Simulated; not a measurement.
Ta2+, configuration [Xe] 4f14 5d2 6s1 (not the ground configuration). Calculated with a radial shooting solver on a logarithmic mesh with Libxc functionals: Dirac Kohn-Sham, PBE, spin-unpolarised, spherical densities, finite nucleus; open shells fill j = l - 1/2 first; Fermi nuclear charge, rms radius 5.3507 fm.

Normalised radial functions P(r) = r R(r) (large component), r in bohr:

r          4f7/2    5d5/2
0.001459  0.0000   0.0000
0.001977  0.0000   0.0000
0.002658  0.0000   0.0000
0.003603  0.0000   0.0001
0.004883  0.0000   0.0003
0.006564  0.0000   0.0006
0.008897  0.0000   0.0014
0.01196   0.0001   0.0031
0.01621   0.0004   0.0070
0.02197   0.0012   0.0149
0.02954   0.0035   0.0300
0.04003   0.0100   0.0576
0.05382   0.0259   0.1005
0.07294   0.0648   0.1584
0.09886   0.1489   0.2107
0.1329    0.3027   0.2141
0.1801    0.5534   0.1173
0.2441    0.8707  -0.0855
0.3282    1.1476  -0.2856
0.4448    1.2641  -0.3212
0.598     1.1531  -0.1051
0.8105    0.8756   0.2781
1.098     0.5566   0.6238
1.477     0.2973   0.7710
2.002     0.1247   0.6973
2.713     0.0393   0.4797
3.647     0.0088   0.2462
4.943     0.0011   0.0829
6.645     0.0001   0.0167
9.006     0.0000   0.0015

4f7/2: eigenvalue -41.983 eV, 0 radial nodes, <r> = 0.643 bohr, 90 % of the charge inside 1.08 bohr. 5d5/2 (empty): eigenvalue -19.800 eV, 2 radial nodes at r = 0.217, 0.655 bohr, <r> = 1.95 bohr, 90 % of the charge inside 3.02 bohr.

Cost: the run behind this took 0.24 s of wall time on one thread (processor not recorded).
